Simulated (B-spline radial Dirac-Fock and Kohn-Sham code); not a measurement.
## The Ra atom: differential elastic cross section for electrons at 5 keV

Method: relativistic (Dirac) partial waves in the static field of the Dirac-Fock atom with Furness-McCarthy exchange, without polarisation or absorption potentials. Computed with a radial atomic solver.

Input file task.json (cfg lists n, l and occupation; rrms is the nuclear radius in fm):

```json
{"items": [{
  "Z": 88,
  "q": 0,
  "cfg": [[1, 0, 2], [2, 0, 2], [2, 1, 6], [3, 0, 2], [3, 1, 6], [3, 2, 10], [4, 0, 2], [4, 1, 6], [4, 2, 10], [4, 3, 14], [5, 0, 2], [5, 1, 6], [5, 2, 10], [6, 0, 2], [6, 1, 6], [7, 0, 2]],
  "A": 226,
  "rrms": 5.7211,
  "do": "elastic",
  "energies": [[5000, 0]],
  "theta": [0, 1, 2, 3, 5, 7, 10, 15, 20, 25, 30, 40, 50, 60, 70, 80, 90, 100, 110, 120, 130, 140, 150, 160, 170, 180]
}]}
```

Launch: `python xray2_run.py task.json out`

| θ (°) | dσ/dΩ (a₀²/sr) | Sherman function |
| --- | --- | --- |
| 0 | 853 | 0.000 |
| 1 | 618 | 0.000 |
| 2 | 303 | 0.000 |
| 3 | 148 | 0.000 |
| 5 | 47.2 | 0.000 |
| 7 | 18.8 | 0.000 |
| 10 | 6.59 | -0.001 |
| 15 | 2.00 | -0.004 |
| 20 | 0.896 | -0.005 |
| 25 | 0.478 | 0.002 |
| 30 | 0.285 | 0.018 |
| 40 | 0.130 | 0.041 |
| 50 | 0.0706 | -0.006 |
| 60 | 0.0463 | -0.103 |
| 70 | 0.0369 | -0.117 |
| 80 | 0.0321 | -0.012 |
| 90 | 0.0267 | 0.139 |
| 100 | 0.0193 | 0.276 |
| 110 | 0.0121 | 0.307 |
| 120 | 0.00933 | -0.016 |
| 130 | 0.0150 | -0.299 |
| 140 | 0.0304 | -0.252 |
| 150 | 0.0531 | -0.164 |
| 160 | 0.0772 | -0.096 |
| 170 | 0.0957 | -0.044 |
| 180 | 0.103 | 0.000 |

The total elastic cross section is 6.78 a₀², the first transport cross section 0.475 a₀² and the second, weighted with (3/2) sin²θ, 0.588 a₀². The mean deflection is ⟨1 − cos θ⟩ = 0.0700, and 2.5 % of the collisions scatter beyond 90°.

On this grid of angles the cross section has a minimum near 120°.

Phase shifts modulo π (rad) for κ = −1 to −5: -0.700, 0.493, -1.064, 0.810, -0.131.
